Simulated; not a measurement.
C2H4AlBrO, SMILES `[Br][Al]1[CH2]O[CH2]1`. Charge 0, multiplicity 1.

```tsv
atom	x (Å)	y (Å)	z (Å)
Br1	0.272	-2.711	2.024
Al2	0.091	-0.910	0.679
C3	0.715	-0.179	-1.024
O4	-0.096	0.974	-0.726
C5	-0.781	0.835	0.534
H6	1.766	0.110	-1.133
H7	0.390	-0.644	-1.961
H8	-0.491	1.640	1.218
H9	-1.865	0.885	0.388
```

Task: List the harmonic frequencies (cm⁻¹, unscaled) at PBE0-D4/def2-TZVP. (Estimate.)

Result: The calculation gave: 31, 123, 134, 260, 540, 564, 647, 674, 742, 903, 999, 1158, 1174, 1200, 1207, 1453, 1476, 3033, 3040, 3080, 3081.

Task: Is this a minimum?

Result: Yes, all 21 modes are real.

Task: Give the ideal-gas thermochemistry at 298.15 K and 1 bar (rigid rotor, harmonic oscillator; point group C2v, symmetry number 2).

Result: Zero-point energy 152.6 kJ/mol; H(298) − E = 172.0 kJ/mol; entropy 349.0 J/(mol·K), of which translation 171.4, rotation 111.2, vibration 66.5; G(298) − E = 68.0 kJ/mol. Modes under 100 cm⁻¹ are hindered rotations or soft bends, so the harmonic entropy is rough.

Wall times of runs on this molecule (9 atoms): PBE0-D4/def2-TZVP relaxation, 36 s; PBE0-D4/def2-TZVP vibrational analysis, 67 s. They ran on 4 threads of Arm Neoverse V1 (where recorded). Some hosts were shared, and the program was a development build.
